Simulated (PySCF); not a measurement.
PySCF input file for C2H10ClNSi2, SMILES C[Si@H](Cl)[C@H](N)[SiH3], r2SCAN/def2-TZVP. The structure is a stationary point at PBE0-D3(BJ)/def2-SVP. The structure was generated by enumeration; whether it is a known compound was not checked. One conformer was computed; it need not be the lowest.

```python
import numpy as np
from pyscf import gto, scf, dft, lo
from pyscf.data import radii

mol = gto.M(
    atom='''
    C     2.15862652   -0.91487538   -0.72745155
    Si    0.93418914    0.45774462   -0.41167333
    Cl    0.88104285    0.85887721    1.63921022
    C    -0.85141211    0.09862381   -0.90064855
    N    -1.76242203    1.21377038   -0.60903611
    Si   -1.61784782   -1.46482953   -0.14635076
    H     2.18400883   -1.16580148   -1.80011769
    H     3.17075260   -0.61042696   -0.42119845
    H     1.88499230   -1.82117146   -0.16696831
    H     1.36622909    1.73129370   -1.06558015
    H    -0.85895128   -0.09469529   -1.99104359
    H    -1.50161559    2.04873227   -1.13216705
    H    -1.69364936    1.46324823    0.37760218
    H    -2.90435886   -1.78022380   -0.83363089
    H    -0.68613223   -2.62760762   -0.29703821
    H    -1.87411478   -1.24395488    1.30775918
    ''',
    basis='def2-TZVP',
    charge=0,
    spin=0,
    max_memory=1600,
    verbose=4,
)
mf = dft.RKS(mol, xc='r2scan').density_fit(auxbasis='def2-universal-jkfit')
mf.grids.level = 4
mf.conv_tol = 1e-10
mf.max_cycle = 100
mf.kernel()
mf.analyze()

# [left out here: the lines that compute and print the populations, bond orders and multipoles]
```

Program output:

```
PySCF version 2.14.0

[INPUT] verbose = 4
[INPUT] num. atoms = 16
[INPUT] num. electrons = 74
[INPUT] charge = 0
[INPUT] spin (= nelec alpha-beta = 2S) = 0
[INPUT] symmetry False subgroup None
[INPUT] Mole.unit = angstrom
[INPUT] Symbol           X                Y                Z      unit          X                Y                Z       unit  Magmom
[INPUT]  1 C      2.158626520000  -0.914875380000  -0.727451550000 AA    4.079212928023  -1.728863906307  -1.374684198390 Bohr   0.0
[INPUT]  2 Si     0.934189140000   0.457744620000  -0.411673330000 AA    1.765361623143   0.865011966793  -0.777949846488 Bohr   0.0
[INPUT]  3 Cl     0.881042850000   0.858877210000   1.639210220000 AA    1.664929690506   1.623042701531   3.097658376388 Bohr   0.0
[INPUT]  4 C     -0.851412110000   0.098623810000  -0.900648550000 AA   -1.608935707038   0.186371990261  -1.701979093987 Bohr   0.0
[INPUT]  5 N     -1.762422030000   1.213770380000  -0.609036110000 AA   -3.330494952600   2.293693596309  -1.150911447870 Bohr   0.0
[INPUT]  6 Si    -1.617847820000  -1.464829530000  -0.146350760000 AA   -3.057289291025  -2.768126630875  -0.276562854522 Bohr   0.0
[INPUT]  7 H      2.184008830000  -1.165801480000  -1.800117690000 AA    4.127178542332  -2.203045512813  -3.401729426085 Bohr   0.0
[INPUT]  8 H      3.170752600000  -0.610426960000  -0.421198450000 AA    5.991854022753  -1.153539773451  -0.795949714591 Bohr   0.0
[INPUT]  9 H      1.884992300000  -1.821171460000  -0.166968310000 AA    3.562119193914  -3.441515285274  -0.315524377381 Bohr   0.0
[INPUT] 10 H      1.366229090000   1.731293700000  -1.065580150000 AA    2.581798803514   3.271670934185  -2.013654647273 Bohr   0.0
[INPUT] 11 H     -0.858951280000  -0.094695290000  -1.991043590000 AA   -1.623182673545  -0.178948163386  -3.762527087171 Bohr   0.0
[INPUT] 12 H     -1.501615590000   2.048732270000  -1.132167050000 AA   -2.837642209477   3.871542892858  -2.139485651757 Bohr   0.0
[INPUT] 13 H     -1.693649360000   1.463248230000   0.377602180000 AA   -3.200533441445   2.765138406955   0.713564704239 Bohr   0.0
[INPUT] 14 H     -2.904358860000  -1.780223800000  -0.833630890000 AA   -5.488442812854  -3.364135422432  -1.575334071077 Bohr   0.0
[INPUT] 15 H     -0.686132230000  -2.627607620000  -0.297038210000 AA   -1.296601999937  -4.965458764620  -0.561320865431 Bohr   0.0
[INPUT] 16 H     -1.874114780000  -1.243954880000   1.307759180000 AA   -3.541563660200  -2.350734034516   2.471306687086 Bohr   0.0

nuclear repulsion = 455.144065577392
number of shells = 112
number of NR pGTOs = 407
number of NR cGTOs = 264
basis = def2-TZVP
ecp = {}


******** <class 'pyscf.df.df_jk.DFRKS'> ********
method = DFRKS
initial guess = minao
damping factor = 0
level_shift factor = 0
DIIS = <class 'pyscf.scf.diis.CDIIS'>
diis_start_cycle = 1
diis_space = 8
diis_damp = 0
SCF conv_tol = 1e-10
SCF conv_tol_grad = None
SCF max_cycles = 100
direct_scf = False
XC library pyscf.dft.libxc version 7.1.2
    S. Lehtola, C. Steigemann, M. J. T. Oliveira, and M. A. L. Marques,  SoftwareX 7, 1–5 (2018)
XC functionals = r2scan
    J. W. Furness, A. D. Kaplan, J. Ning, J. P. Perdew, and J. Sun,  J. Phys. Chem. Lett. 11, 8208–8215 (2020)
    J. W. Furness, A. D. Kaplan, J. Ning, J. P. Perdew, and J. Sun,  J. Phys. Chem. Lett. 11, 9248–9248 (2020)
    J. W. Furness, A. D. Kaplan, J. Ning, J. P. Perdew, and J. Sun,  J. Phys. Chem. Lett. 11, 8208–8215 (2020)
    J. W. Furness, A. D. Kaplan, J. Ning, J. P. Perdew, and J. Sun,  J. Phys. Chem. Lett. 11, 9248–9248 (2020)
radial grids:
    Treutler-Ahlrichs [JCP 102, 346 (1995); DOI:10.1063/1.469408] (M4) radial grids

becke partition: Becke, JCP 88, 2547 (1988); DOI:10.1063/1.454033
pruning grids: <function nwchem_prune>
grids dens level: 4
symmetrized grids: False
atomic radii adjust function: <function treutler_atomic_radii_adjust>
small_rho_cutoff = 0
Set gradient conv threshold to 1e-05
Initial guess from minao.
tot grids = 328704
init E= -1176.17127892215
  HOMO = -0.281932815915972  LUMO = -0.036970897848032  gap/eV = 6.66575
cycle= 1 E= -1176.0640725012  delta_E= 0.107  |g|= 0.574  |ddm|= 2.91
  HOMO = -0.127575044121727  LUMO = 0.018470429709276  gap/eV = 3.97410
cycle= 2 E= -1175.98286826067  delta_E= 0.0812  |g|= 0.809  |ddm|= 1.38
  HOMO = -0.218144929065375  LUMO = 0.00482384526540858  gap/eV = 6.06729
cycle= 3 E= -1176.14022408834  delta_E= -0.157  |g|= 0.113  |ddm|= 0.974
  HOMO = -0.204015152562626  LUMO = 0.00230853549591859  gap/eV = 5.61435
cycle= 4 E= -1176.14280813281  delta_E= -0.00258  |g|= 0.0488  |ddm|= 0.143
  HOMO = -0.208827276865705  LUMO = 0.00221982922175559  gap/eV = 5.74288
cycle= 5 E= -1176.14334738062  delta_E= -0.000539  |g|= 0.00928  |ddm|= 0.0462
  HOMO = -0.208670957283964  LUMO = 0.00237966102581114  gap/eV = 5.74298
cycle= 6 E= -1176.143368116  delta_E= -2.07e-05  |g|= 0.00296  |ddm|= 0.0101
  HOMO = -0.208725076222422  LUMO = 0.00236182913728798  gap/eV = 5.74397
[...]
pop of  3 C 5s            0.00023
pop of  3 C 2px           1.12301
pop of  3 C 2py           1.06240
pop of  3 C 2pz           1.14309
pop of  3 C 3px           0.00188
pop of  3 C 3py           0.00152
pop of  3 C 3pz           0.00163
pop of  3 C 4px           0.00220
pop of  3 C 4py           0.00095
pop of  3 C 4pz           0.00063
pop of  3 C 3dxy          0.00139
pop of  3 C 3dyz          0.00146
pop of  3 C 3dz^2         0.00092
pop of  3 C 3dxz          0.00080
pop of  3 C 3dx2-y2       0.00383
pop of  3 C 4dxy          0.00049
pop of  3 C 4dyz          0.00021
pop of  3 C 4dz^2         0.00052
pop of  3 C 4dxz          0.00024
pop of  3 C 4dx2-y2       0.00016
pop of  3 C 4f-3          0.00018
pop of  3 C 4f-2          0.00005
pop of  3 C 4f-1          0.00016
pop of  3 C 4f+0          0.00087
pop of  3 C 4f+1          0.00007
pop of  3 C 4f+2          0.00004
pop of  3 C 4f+3          0.00063
pop of  4 N 1s            1.99993
pop of  4 N 2s            1.36889
pop of  4 N 3s            0.00471
pop of  4 N 4s            0.00077
pop of  4 N 5s            0.00004
pop of  4 N 2px           1.64256
pop of  4 N 2py           1.19370
pop of  4 N 2pz           1.24885
pop of  4 N 3px           0.02256
pop of  4 N 3py           0.00275
pop of  4 N 3pz           0.00298
pop of  4 N 4px           0.00118
pop of  4 N 4py           0.00053
pop of  4 N 4pz           0.00058
pop of  4 N 3dxy          0.00254
pop of  4 N 3dyz          0.00068
pop of  4 N 3dz^2         0.00181
pop of  4 N 3dxz          0.00174
pop of  4 N 3dx2-y2       0.00156
pop of  4 N 4dxy          0.00013
pop of  4 N 4dyz          0.00016
pop of  4 N 4dz^2         0.00007
pop of  4 N 4dxz          0.00011
pop of  4 N 4dx2-y2       0.00006
pop of  4 N 4f-3          0.00018
pop of  4 N 4f-2          0.00004
pop of  4 N 4f-1          0.00021
pop of  4 N 4f+0          0.00053
pop of  4 N 4f+1          0.00004
pop of  4 N 4f+2          0.00014
pop of  4 N 4f+3          0.00023
pop of  5 Si 1s           1.99998
pop of  5 Si 2s           1.99976
pop of  5 Si 3s           1.07552
pop of  5 Si 4s           0.00298
pop of  5 Si 5s           0.00015
pop of  5 Si 2px          1.99989
pop of  5 Si 2py          1.99989
pop of  5 Si 2pz          1.99989
pop of  5 Si 3px          0.83007
pop of  5 Si 3py          0.72899
pop of  5 Si 3pz          0.82321
pop of  5 Si 4px          0.00800
pop of  5 Si 4py          0.00887
pop of  5 Si 4pz          0.00802
pop of  5 Si 5px          0.00047
pop of  5 Si 5py          0.00065
pop of  5 Si 5pz          0.00041
pop of  5 Si 6px          0.00004
pop of  5 Si 6py          0.00006
pop of  5 Si 6pz          0.00004
pop of  5 Si 3dxy         0.00798
pop of  5 Si 3dyz         0.00235
pop of  5 Si 3dz^2        0.00817
pop of  5 Si 3dxz         0.00402
pop of  5 Si 3dx2-y2      0.00265
pop of  5 Si 4dxy         0.00197
pop of  5 Si 4dyz         0.00067
pop of  5 Si 4dz^2        0.00235
pop of  5 Si 4dxz         0.00117
pop of  5 Si 4dx2-y2      0.00180
pop of  5 Si 4f-3         0.00025
pop of  5 Si 4f-2         0.00017
pop of  5 Si 4f-1         0.00030
pop of  5 Si 4f+0         0.00076
pop of  5 Si 4f+1         0.00025
pop of  5 Si 4f+2         0.00010
pop of  5 Si 4f+3         0.00091
pop of  6 H 1s            0.85660
pop of  6 H 2s            0.00365
pop of  6 H 3s            0.00212
pop of  6 H 2px           0.00012
pop of  6 H 2py           0.00016
pop of  6 H 2pz           0.00056
pop of  7 H 1s            0.85028
pop of  7 H 2s            0.00425
pop of  7 H 3s            0.00225
pop of  7 H 2px           0.00053
pop of  7 H 2py           0.00015
pop of  7 H 2pz           0.00009
pop of  8 H 1s            0.85205
pop of  8 H 2s            0.00385
pop of  8 H 3s            0.00229
pop of  8 H 2px           0.00013
pop of  8 H 2py           0.00048
pop of  8 H 2pz           0.00019
pop of  9 H 1s            1.10698
pop of  9 H 2s            0.00362
pop of  9 H 3s            0.00090
pop of  9 H 2px           0.00041
pop of  9 H 2py           0.00292
pop of  9 H 2pz           0.00075
pop of  10 H 1s           0.86166
pop of  10 H 2s           0.00381
pop of  10 H 3s           0.00222
pop of  10 H 2px          0.00024
pop of  10 H 2py          0.00029
pop of  10 H 2pz          0.00067
pop of  11 H 1s           0.76538
pop of  11 H 2s           0.00521
pop of  11 H 3s           0.00362
pop of  11 H 2px          0.00173
pop of  11 H 2py          0.00064
pop of  11 H 2pz          0.00061
pop of  12 H 1s           0.76385
pop of  12 H 2s           0.00514
pop of  12 H 3s           0.00369
pop of  12 H 2px          0.00184
pop of  12 H 2py          0.00038
pop of  12 H 2pz          0.00075
pop of  13 H 1s           1.07664
pop of  13 H 2s           0.00368
pop of  13 H 3s           0.00042
pop of  13 H 2px          0.00263
pop of  13 H 2py          0.00014
pop of  13 H 2pz          0.00079
pop of  14 H 1s           1.09625
pop of  14 H 2s           0.00270
pop of  14 H 3s           0.00076
pop of  14 H 2px          0.00135
pop of  14 H 2py          0.00223
pop of  14 H 2pz          0.00005
pop of  15 H 1s           1.08205
pop of  15 H 2s           0.00314
pop of  15 H 3s           0.00059
pop of  15 H 2px          0.00012
pop of  15 H 2py          0.00012
pop of  15 H 2pz          0.00345
 [note: PySCF takes these on meta-Lowdin orbitals]
 ** Mulliken atomic charges  **
charge of    0C =     -0.61799
charge of    1Si =      0.81627
charge of    2Cl =     -0.33302
charge of    3C =     -0.44808
charge of    4N =     -0.50026
charge of    5Si =      0.47726
charge of    6H =      0.13678
charge of    7H =      0.14244
charge of    8H =      0.14101
charge of    9H =     -0.11558
charge of   10H =      0.13111
charge of   11H =      0.22281
charge of   12H =      0.22435
charge of   13H =     -0.08430
charge of   14H =     -0.10333
charge of   15H =     -0.08947
Dipole moment(X, Y, Z, Debye):  1.10225, -0.00431, -1.76021
Mulliken charges [-0.4723  0.4143 -0.2879 -0.2004 -0.4766  0.2201  0.1293  0.1389  0.1434
 -0.0387  0.1005  0.2168  0.2284 -0.0357 -0.052  -0.028 ] spin [0. 0. 0. 0. 0. 0. 0. 0. 0. 0. 0. 0. 0. 0. 0. 0.]
lowdin charges [-0.4543 -0.0271  0.194  -0.563  -0.1429  0.2683  0.1345  0.1355  0.1347
 -0.0318  0.1592  0.1502  0.1529 -0.0358 -0.04   -0.0345] spin [0. 0. 0. 0. 0. 0. 0. 0. 0. 0. 0. 0. 0. 0. 0. 0.]
meta_lowdin charges [-0.618   0.8163 -0.333  -0.4481 -0.5003  0.4773  0.1368  0.1424  0.141
 -0.1156  0.1311  0.2228  0.2244 -0.0843 -0.1033 -0.0895] spin [0. 0. 0. 0. 0. 0. 0. 0. 0. 0. 0. 0. 0. 0. 0. 0.]
IAO charges [-0.7543  0.9607 -0.3486 -0.5669 -0.5789  0.6165  0.1649  0.1715  0.1692
 -0.1422  0.1592  0.2555  0.2563 -0.1113 -0.1338 -0.1177] spin [0. 0. 0. 0. 0. 0. 0. 0. 0. 0. 0. 0. 0. 0. 0. 0.]
bond order C1-Si2: Mayer 0.980, Wiberg (Lowdin) 1.233
bond order Si2-Cl3: Mayer 1.085, Wiberg (Lowdin) 1.716
bond order Si2-C4: Mayer 0.994, Wiberg (Lowdin) 1.100
bond order Si2-N5: Mayer 0.093, Wiberg (Lowdin) 0.176
bond order C4-N5: Mayer 0.933, Wiberg (Lowdin) 1.413
bond order Si2-Si6: Mayer 0.044, Wiberg (Lowdin) 0.170
bond order C4-Si6: Mayer 0.973, Wiberg (Lowdin) 1.121
bond order N5-Si6: Mayer 0.039, Wiberg (Lowdin) 0.172
bond order C1-H7: Mayer 0.941, Wiberg (Lowdin) 0.894
bond order C1-H8: Mayer 0.945, Wiberg (Lowdin) 0.895
bond order C1-H9: Mayer 0.941, Wiberg (Lowdin) 0.895
bond order Si2-H10: Mayer 0.945, Wiberg (Lowdin) 0.889
bond order C4-H11: Mayer 0.901, Wiberg (Lowdin) 0.797
bond order N5-H12: Mayer 0.935, Wiberg (Lowdin) 0.951
bond order N5-H13: Mayer 0.930, Wiberg (Lowdin) 0.944
bond order Si6-H14: Mayer 0.951, Wiberg (Lowdin) 0.948
bond order Si6-H15: Mayer 0.940, Wiberg (Lowdin) 0.942
bond order Si6-H16: Mayer 0.941, Wiberg (Lowdin) 0.949
dipole / D [ 1.1022 -0.0043 -1.7602] traceless quadrupole (Buckingham) / D A [[-4.142  -3.2132 -4.1967]
 [-3.2132  2.2438 -1.1775]
 [-4.1967 -1.1775  1.8982]]
ESP charges [-0.5809  0.3341 -0.1956  0.0495 -0.8276  0.1162  0.1587  0.1845  0.1646
 -0.0901  0.1342  0.3321  0.334  -0.0368 -0.0572 -0.0198]
```

The run converged.

Cost: very roughly 2.1 core-minutes.
